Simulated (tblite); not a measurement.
C2H6O2Si.
Z-matrix (Å and degrees, GFN2-xTB geometry), rows numbered from 1:
```
C 
Si  1  1.8902
O   2  1.6792  1  101.35
C   3  1.3071  2  123.09  1   179.98
O   4  1.1939  3  125.69  2    -0.24
H   1  1.0845  2  110.24  3   177.43
H   1  1.0864  2  111.66  3   -62.92
H   1  1.0865  2  111.74  3    57.52
H   2  1.4604  1  113.20  3  -115.35
H   2  1.4606  1  113.21  3   115.61
H   4  1.1057  3  110.93  2   179.67
```

Computed with GFN2-xTB (tblite): harmonic, unscaled wavenumbers at the GFN2-xTB geometry, gas phase. The method is semi-empirical: single wavenumbers can be off by several per cent or more. Modes of hydrogen on silicon can be 10 to 20 % off. One conformer, not necessarily the lowest.

Harmonic wavenumbers (cm⁻¹): 52.5, 105.6, 115.9, 195.8, 228.7, 474.2, 623.9, 635.5, 679.6, 749.8, 773.4, 794.9, 822.0, 848.3, 950.3, 1202.9, 1361.9, 1371.4, 1473.1, 1479.7, 1783.0, 2276.5, 2294.5, 2799.6, 3036.5, 3038.5, 3064.4.

A = 13026, B = 2204, C = 1951 MHz; mass 90.014 u (most abundant isotopes); point group Cs, symmetry number 1.

Zero-point energy?

½Σν̃ = 16616 cm⁻¹ = 47.51 kcal/mol.

What is S at 500 K and 1 bar for an ideal gas of classical rigid rotors and harmonic oscillators?

Translation 42.00, rotation 27.69, vibration 30.11: S = 99.8 cal/(mol K).

And Cp and H(500 K) − H(0)?

Cp = 35.33 cal/(mol K), of which vibrations give 27.38 (their classical limit is 27 R = 53.7); H(500 K) − H(0) = 11.43 kcal/mol without the zero-point energy, 7.45 from vibrations.

Blend soft modes into free rotors: weight 1/[1 + (100 cm⁻¹/ν̃)⁴] for the oscillator and the rest for a rotor with moment μB/(μ + B), μ = h/(8π²ν), B = 10⁻⁴⁴ kg m². What vibrational entropy results?

27.65 cal/(mol K) in place of 30.11, which changes −T·S at 500 K by +1.23 kcal/mol.

Which modes carry the vibrational entropy at 500 K?

52.5 cm⁻¹: 5.74; 105.6 cm⁻¹: 4.36; 115.9 cm⁻¹: 4.18; 195.8 cm⁻¹: 3.15; 228.7 cm⁻¹: 2.85; 474.2 cm⁻¹: 1.52 cal/(mol K); the other 21 give 8.30 together.

What must be added to the electronic energy to get the Gibbs energy at 500 K and 1 bar?

ZPE + [H(500 K) − H(0)] − T·S = 47.51 + 11.43 − 49.90 = 9.04 kcal/mol.

Hindered rotation and anharmonicity are outside this model. Other conformers, if any are populated, would add a mixing term that is left out.
